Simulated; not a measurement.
A made-up structure of C2H6BN, singlet:

```xyz
10
angstrom
C -0.8682 0.6218 1.8001
N -0.4543 0.5301 0.6346
B 0.7714 -0.8392 -1.1601
C -0.0030 0.4292 -0.6431
H -1.8674 0.2749 2.0832
H -0.2529 1.0553 2.5952
H -0.2032 1.2564 -1.2749
H 0.9192 -1.6511 -0.3591
H 1.8041 -0.5324 -1.5624
H 0.2111 -1.3045 -2.0500
```

It is relaxed with PBE-D4/def2-SVP and then PBE0-D4/def2-TZVP. Atoms count as bonded within 1.22 times the sum of their covalent radii (H–H: 0.88 Å). The end point is not checked to be a true minimum.

Problem. Does its bonding change? (Judge from chemistry; the calculation decides.)

Solution. By the calculation: No: no bond forms or breaks.

Where it ends: The first stage lowers the energy by 0.65 eV in 9 steps. It ends as C₂H₆BN ([BH3][CH][N][CH2]):
C1  (-0.849, 0.613, 1.751)
N2  (-0.447, 0.559, 0.577)
B3  (0.776, -0.879, -1.108)
C4  (-0.002, 0.394, -0.582)
H5  (-1.840, 0.242, 2.008)
H6  (-0.215, 1.035, 2.528)
H7  (-0.197, 1.234, -1.255)
H8  (0.914, -1.711, -0.242)
H9  (1.814, -0.412, -1.551)
H10  (0.103, -1.234, -2.064)
(Å)

Labels in which every atom is bracketed show which atoms are joined, not bond orders.

For scale, one of the runs: PBE0-D4/def2-TZVP relaxation, 160 basis functions, launched by `dft run in.yaml --threads 2 --pin off --events-out ev --progress --plain --max-ram 4352MiB`. The run took about 32 s on 2 CPU threads of an Arm Neoverse V2 (shared host).
